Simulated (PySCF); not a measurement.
Geometry:
```csv
atom,x (Å),y (Å),z (Å)
Cu1,-0.008,0.013,0.051
N2,0.009,-0.040,1.982
H3,0.813,-0.554,2.350
H4,-0.824,-0.493,2.361
H5,0.048,0.894,2.394
N6,-0.017,0.055,-1.750
C7,0.030,0.033,-2.935
S8,0.088,0.008,-4.537
```

Geometry: PBE0-D3(BJ)/def2-SVP; GIAO absolute shieldings from PySCF, gas phase, non-relativistic, averaged over equivalent atoms.

At B3LYP/pcSseg-1 (pcSseg-2 on Cu) (163 basis functions, 23 s wall time on 1 thread of an Arm Neoverse N1, shared host):
| atoms | σ (ppm) |
| --- | --- |
| Cu1 | 810.0 |
| N6 | 125.2 |
| N2 | 261.7 |
| H3/H4/H5 | 29.75 |
| C7 | 30.4 |
| S8 | 753.4 |

**Question.** Estimate the result of repeating the calculation with PBE/pcSseg-1 (pcSseg-2 on Cu).

**Answer.** 
| atoms | σ at PBE/pcSseg-1 (pcSseg-2 on Cu) | change |
| --- | --- | --- |
| Cu1 | 693.7 | -116.3 |
| N6 | 131.3 | +6.1 |
| N2 | 258.9 | -2.8 |
| H3/H4/H5 | 29.52 | -0.23 |
| C7 | 41.2 | +10.8 |
| S8 | 748.9 | -4.5 |

The largest change is at Cu1 (Cu bonded to 2 N). Cost: 163 basis functions, 36 s wall time on 1 thread of an Arm Neoverse N1, shared host.
